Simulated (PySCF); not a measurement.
# SMILES CB(C)C[SeH], C3H9BSe: shieldings with and without spin–orbit coupling

Structure with atom numbers: `[CH3:1][B:2]([CH3:3])[CH2:4][SeH:5]` (H(Xn): hydrogen on atom n).

Calculated values (PySCF 2.14.0): GIAO shieldings, PBE0/pcJ-1 (dyall-v2z on Se), isolated molecule, Gaussian nuclear model, PBE0-D3(BJ)/def2-SVP geometry.

Equivalent atoms are averaged.

Isotropic shieldings, without relativity:
| atoms | σ (ppm) |
| --- | --- |
| Se5 | 1912 |
| C1/C3 | 170.3 |
| C4 | 158.8 |
| B2 | 11.3 |
| H(C1)/H(C3) | 30.43 |
| H(C4) | 28.88 |
| H(Se5) | 29.56 |

(1) Give the shieldings of the two-component calculation and the changes.

(2) How much does spin–orbit coupling lower the total energy, and what happens to the HOMO–LUMO gap?

Results:

(1) 
```tsv
atoms	place against the nearest atom past Zn	scalar change	spin change	σ, full (ppm)
Se5	itself	-11	+272	2174
C1/C3	3 bonds away	+0.2	+0.9	171.4
C4	bonded	-1.5	+10.4	167.7
B2	2 bonds away	0.0	+0.7	12.0
H(C1)/H(C3)	4 bonds away	0.00	+0.01	30.44
H(C4)	2 bonds away	-0.04	-0.25	28.59
H(Se5)	bonded	-0.01	+3.26	32.80
```

Scalar change: spin-free X2C less non-relativistic. Spin change: spin–orbit X2C less spin-free X2C; at a heavy nucleus it also holds the spin-dependent field terms, which shield all compounds of the element alike (a few ppm at F already). Among H and C the largest spin change is at C4 (bonded): shielded by 10.4 ppm, so its chemical shift falls against a spin-free estimate.

(2) With screened-nuclear spin–orbit coupling the energy falls by 1.8 eV, nearly all of it in the cores of the heavy atoms; the gap stays at 5.73 eV.

Cost: 3 timed runs behind this (PBE0/pcJ-1 Se:dyall-v2z NMR shielding; inputs of 14 atoms) took 60 s to 3.2 min of wall time each, on one thread of Arm Neoverse V2. The hosts were shared with other jobs.
